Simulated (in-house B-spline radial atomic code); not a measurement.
Inner levels of protactinium as electrons are removed. A shift is the extra binding of the orbital against the neutral atom ([Rn] 5f5/2(2) 6d3/2(1) 7s2). The density at the nucleus is averaged over the nuclear charge. Computed with an all-electron radial atomic-structure program (B-spline basis): Dirac-Hartree-Fock, jj configuration that fills j = l - 1/2 first, finite nuclei.

A number in brackets counts the electrons of a j subshell.

```
  ion               configuration  shift of 1s1/2 (eV)  radius of 1s1/2 (bohr)  Σ<r²> (bohr²)  change of density at nucleus (bohr⁻³)
Pa84+  [He] 2s2 2p1/2(2) 2p3/2(1)              10144.4                0.013846       0.016911                                -194168
Pa85+           [He] 2s2 2p1/2(2)                10734                0.013839       0.013181                                -186417
Pa86+           [He] 2s2 2p1/2(1)              11480.6                0.013827       0.010519                                -213319
Pa87+                    [He] 2s2                    ?                       ?              ?                                      ?
Pa88+                    [He] 2s1              12844.5                0.013814      0.0042016                                -601748
Pa89+                         1s2                    ?                       ?              ?                                      ?
Pa90+                         1s1              15351.4                0.013734     0.00026408                           -2.98266e+06
```

(1) Fill in the row of Pa87+.

(2) Fill in the row of Pa89+.

Results:

(1) shift of 1s1/2 (eV): 12235; radius of 1s1/2 (bohr): 0.013815; Σ<r²> (bohr²): 0.0079243; change of density at nucleus (bohr⁻³): -241251.

(2) shift of 1s1/2 (eV): 13458; radius of 1s1/2 (bohr): 0.013807; Σ<r²> (bohr²): 0.000534; change of density at nucleus (bohr⁻³): -968155.

Time and hardware: 8 timed runs behind this needed 0.11 to 1.9 s of wall time each (median 0.15 s), on one thread (processor not recorded).
